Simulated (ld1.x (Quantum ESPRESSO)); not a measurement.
Building the PAW potential for Pt (Z = 78) (PBE, scalar-relativistic).

Input for ld1.x (Quantum ESPRESSO) 7.5:

```
&input
   title='Pt', zed=78., rel=1, dft='PBE', iswitch=3,
   config='[Xe] 4f14 5d9 6s0.5 6p0',
   nld=3, rlderiv=2.45, eminld=-10.0, emaxld=5.0, deld=0.04
 /
 &inputp
   pseudotype=3, lpaw=.true., tm=.true., lloc=-2, rcloc=1.90,
   nlcc=.true., new_core_ps=.true., rcore=1.25,
   which_augfun='PSQ', rmatch_augfun_nc=.true.,
   file_pseudopw='Pt.UPF', file_wfcaegen='ae.wfc', file_wfcncgen='nc.wfc', file_beta='beta', file_chi='chi', file_wfcusgen='us.wfc'
 /
6
5S  1  0   2.00   0.00  1.45  1.90  0.0
6S  2  0   0.50   0.00  1.45  1.90  0.0
5P  2  1   6.00   0.00  1.65  2.05  0.0
6P  3  1   0.00   0.00  1.65  2.05  0.0
5D  3  2   9.00   0.00  1.95  2.25  0.0
5D  3  2   0.00  -0.05  1.95  2.25  0.0
 &test
   configts(1)='5s2 5p6 5d9 6s0.5 6p0'
 /
```

Command:

```bash
ld1.x < Pt.in > Pt.out
```

Resulting log (shortened: banner, matrices, multipoles, cross overlaps and the repeated all-electron block are left out):

```
Program LD1 v.7.5
     --------------------------- All-electron run ----------------------------

     Pt
     scalar relativistic calculation

     atomic number is 78.00
     dft =PBE   lsd =0 sic =0 latt =0  beta=0.20 tr2=1.0E-14
     Exchange-correlation= PBE
                           (   1   4   3   4   0   0   0)
     mesh =1277 r(mesh) =  98.81913 a.u. xmin = -7.00 dx = 0.01250
     1 Ry =  13.60569312 eV, c = 137.03599908

     n l     nl                  e(Ry)          e(Ha)          e(eV)
     1 0     1S 1( 2.00)     -5765.4696     -2882.7348    -78443.2106
     2 0     2S 1( 2.00)     -1013.0592      -506.5296    -13783.3722
     2 1     2P 1( 6.00)      -877.8661      -438.9331    -11943.9770
     3 0     3S 1( 2.00)      -238.1816      -119.0908     -3240.6264
     3 1     3P 1( 6.00)      -198.8194       -99.4097     -2705.0759
     4 0     4S 1( 2.00)       -51.4095       -25.7047      -699.4616
     4 1     4P 1( 6.00)       -38.5038       -19.2519      -523.8713
     3 2     3D 1(10.00)      -156.1769       -78.0885     -2124.8955
     5 0     5S 1( 2.00)        -7.7746        -3.8873      -105.7792
     5 1     5P 1( 6.00)        -4.4104        -2.2052       -60.0064
     4 2     4D 1(10.00)       -22.8411       -11.4205      -310.7688
     4 3     4F 1(14.00)        -5.4399        -2.7200       -74.0142
     5 2     5D 1( 9.00)        -0.7411        -0.3706       -10.0836
     6 0     6S 1( 0.50)        -0.6734        -0.3367        -9.1619
     6 1     6P 1( 0.00)        -0.2638        -0.1319        -3.5889

     final scf error:  1.8E-16 reached in  35 iterations

     Etot =  -36826.769265 Ry,  -18413.384633 Ha, -501053.721335 eV

     Ekin =   41083.125527 Ry,   20541.562764 Ha,  558964.398458 eV
     Encl =  -91504.365550 Ry,  -45752.182775 Ha,-1244980.317092 eV
     Eh   =   14302.651923 Ry,    7151.325961 Ha,  194597.492907 eV
     Exc  =    -708.181165 Ry,    -354.090583 Ha,   -9635.295608 eV

     normalization and overlap integrals

     s(1S/1S) =  1.000000  <r> =   0.0171  <r2> =    0.0004  r(max) =   0.0106
     s(2S/2S) =  1.000000  <r> =   0.0723  <r2> =    0.0062  r(max) =   0.0612
     s(2P/2P) =  1.000000  <r> =   0.0652  <r2> =    0.0052  r(max) =   0.0507
     s(3S/3S) =  1.000000  <r> =   0.1871  <r2> =    0.0400  r(max) =   0.1726
     s(3P/3P) =  1.000000  <r> =   0.1882  <r2> =    0.0411  r(max) =   0.1726
     s(4S/4S) =  1.000000  <r> =   0.4150  <r2> =    0.1944  r(max) =   0.3890
     s(4P/4P) =  1.000000  <r> =   0.4419  <r2> =    0.2219  r(max) =   0.4089
     s(3D/3D) =  1.000000  <r> =   0.1704  <r2> =    0.0340  r(max) =   0.1396
     s(5S/5S) =  1.000000  <r> =   0.9527  <r2> =    1.0190  r(max) =   0.8657
     s(5P/5P) =  1.000000  <r> =   1.1051  <r2> =    1.3832  r(max) =   0.9810
     s(4D/4D) =  1.000000  <r> =   0.4682  <r2> =    0.2534  r(max) =   0.4193
     s(4F/4F) =  1.000000  <r> =   0.5162  <r2> =    0.3248  r(max) =   0.3842
     s(5D/5D) =  1.000000  <r> =   1.6717  <r2> =    3.3685  r(max) =   1.2596
     s(6S/6S) =  1.000000  <r> =   2.8091  <r2> =    9.0175  r(max) =   2.3532
     s(6P/6P) =  1.000000  <r> =   4.1411  <r2> =   19.8966  r(max) =   3.2979

     ------------------------ End of All-electron run ------------------------

     --------------------- Generating PAW atomic setup --------------------

      Generating local potential from pseudized AE potential:
      Matching radius rcloc =   1.9000
      Enforcing V''(0)=0 (lloc=-2)

      Local pseudo, rcloc= 1.903 Estimated cut-off energy=     9.03 Ry

      Computing core charge for nlcc:

       r > 1.26 : true rho core
      Core charge pseudized with two Bessel functions
      Integrated core pseudo-charge :   4.89
      Wfc-us  5S rcutus= 1.903  Estimated cut-off energy=    16.21 Ry
      Wfc-us  6S rcutus= 1.903  Estimated cut-off energy=    32.91 Ry
      Wfc-us  5P rcutus= 2.051  Estimated cut-off energy=    21.01 Ry
      Wfc-us  6P rcutus= 2.051  Estimated cut-off energy=    39.24 Ry
      Wfc-us  5D rcutus= 2.267  Estimated cut-off energy=    22.90 Ry
      Wfc-us  5D rcutus= 2.267  Estimated cut-off energy=    31.20 Ry

     Required augmentation: PSQ   radius:    2.250000

     Q pseudized with Bessel functions
     Expected ecutrho=     124.9084 due to l1=  0   l2=  2

     Estimated PAW energy = -916.089708 Ryd

     ------------------- End of pseudopotential generation -------------------

     Computing logarithmic derivative in   2.45852
     Computing logarithmic derivative in   2.45852
     Computing the partial wave expansion
     R is outside the sphere for l=    0 j= 0.00
     R is outside the sphere for l=    0 j= 0.00
     R is outside the sphere for l=    1 j= 0.00
     R is outside the sphere for l=    1 j= 0.00
     R is outside the sphere for l=    2 j= 0.00
     R is outside the sphere for l=    2 j= 0.00

     ---------------------- Testing the pseudopotential ----------------------

     Pt
     scalar relativistic calculation

     atomic number is 78.00   valence charge is 18.00
     dft = SLA  PW   PBX  PBC   lsd =0 sic =0 latt =0  beta=0.20 tr2=1.0E-14
     mesh =1277 r(mesh) =  98.81913 xmin = -7.00 dx = 0.01250

     n l     nl             e AE (Ry)        e PS (Ry)    De AE-PS (Ry)
     1 0     5S   1( 2.00)       -7.77463       -7.77461       -0.00002
     2 1     5P   1( 6.00)       -4.41039       -4.41038       -0.00001
     3 2     5D   1( 9.00)       -0.74113       -0.74113       -0.00001
     2 0     6S   1( 0.50)       -0.67339       -0.67339       -0.00000
     3 1     6P   1( 0.00)       -0.26378       -0.26378       -0.00000

     eps = 5.9E-17  iter =  6

     Etot =  -36826.769265 Ry,  -18413.384633 Ha, -501053.721335 eV
     Etotps =  -916.089709 Ry,    -458.044854 Ha,  -12464.035453 eV

     Ekin =     411.890039 Ry,     205.945019 Ha,    5604.049467 eV
     Encl =    -818.128028 Ry,    -409.064014 Ha,  -11131.198888 eV
     Ehrt =     198.329506 Ry,      99.164753 Ha,    2698.410398 eV
     Ecxc =    -708.181226 Ry,    -354.090613 Ha,   -9635.296430 eV
     (Ecc =      -8.317796 Ry,      -4.158898 Ha,    -113.169382 eV)

     ---------------------- End of pseudopotential test ----------------------
```

Generation and configuration tests took about 5.9 s on one core of a shared server CPU.
